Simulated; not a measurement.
`N=[C]([SeH])[InH2]` + `BC` → `B[SeH]` + `C[C](=N)[InH2]`  (redistribution)

Calculated with an electronic-structure code (gas phase, PBE0-D4/def2-TZVP geometries, no zero-point term in ΔE). CBS: MP2 limit from def2 TZ/QZ plus the TZ coupled-cluster correction, frozen cores. This one scheme is used for every species. DFT in def2-TZVPP. B3LYP here is the variant with VWN-RPA as its local correlation; programs differ in this. Elements past krypton have def2 core potentials. For In, Se outer-core shells are correlated without core-valence functions, which leaves a few kJ/mol of doubt a bond. Scalar relativity is left out up to krypton. Each species was taken in one conformer, which may not be the lowest. Close contacts that the SMILES don't draw, and that count in the energies: In···N 2.55 Å in `C[C](=N)[InH2]`.

`N=[C]([SeH])[InH2]`:

```xyz
8

N     1.361    0.808   -0.318
C     0.346    0.310    0.247
Se    0.020    0.683    2.097
In   -1.133   -0.989   -0.727
H     1.422    0.536   -1.299
H     1.207    1.536    2.284
H    -0.733   -1.246   -2.386
H    -2.490   -1.636    0.103
```

`BC`:

Cartesian coordinates in Å:
```
B 0.626 -0.518 -0.335
C -0.521 0.379 0.191
H 0.681 -1.680 -0.046
H 1.520 -0.056 -0.987
H -1.452 -0.142 0.420
H -0.135 0.744 1.160
H -0.720 1.273 -0.402
```

`B[SeH]`:

Z-matrix (Å, degrees):
```
B
Se 1 1.899
H 1 1.189 2 121.0
H 1 1.191 2 115.7 3 180.0
H 2 1.470 1 97.7 3 0.0
```

`C[C](=N)[InH2]`:

Cartesian coordinates in Å:
```
C 1.393 -0.319 -0.561
C 0.128 0.035 0.136
N 0.028 0.454 1.334
In -2.009 0.127 -0.164
H 1.510 0.293 -1.460
H 1.359 -1.361 -0.894
H 2.267 -0.177 0.087
H 0.919 0.546 1.840
H -2.666 1.639 -0.652
H -2.929 -1.237 0.335
```

```csv
level,ΔE (kJ/mol),difference from CCSD(T)/CBS
PBE-D4,-77.0,8.4
r2SCAN-D4,-79.6,5.8
B3LYP-D4,-73.8,11.6
BLYP,-71.3,14.1
B3LYP,-75.8,9.6
CCSD/def2-SVP,-97.7,-12.3
CCSD(T)/def2-SVP,-98.8,-13.4
HF/def2-TZVPP,-82.6,2.8
MP2/def2-TZVPP,-80.9,4.5
CCSD/CBS(def2),-85.5,-0.1
CCSD(T)/CBS,-85.4,0
```

Largest T1 diagnostic among the species: 0.015.

At CCSD(T), def2-SVP lies −13.4 kJ/mol from the extrapolated value and def2-TZVPP +0.8 kJ/mol. From PBE to PBE0 (25 % exact exchange), in def2-TZVPP and without D4, ΔE moves by −3.8 kJ/mol.

CCSD(T)/CBS has its own doubt, a few kJ/mol and more with outer-core shells, so smaller differences from it don't rank the levels.

Wall times of runs on species here (5 to 10 atoms): PBE-D4/def2-TZVPP single point (4 runs), 1.3 to 3.5 s each; PBE0-D4/def2-TZVPP single point (4 runs), 1.2 to 3.9 s each; B3LYP-D4/def2-TZVPP single point (4 runs), 1.6 to 6.5 s each; CCSD(T)/def2-SVP single point (4 runs), 0.81 to 8 s each; CCSD(T)/def2-TZVPP single point (4 runs), 7 s to 3.2 min each; PBE0-D4/def2-TZVP vibrational analysis (4 runs), 31 s to 3.3 min each. They ran on 2 to 4 threads of Arm Neoverse N1 or Intel Xeon Platinum 8488C (where recorded). Some hosts were shared, and the program was a development build.
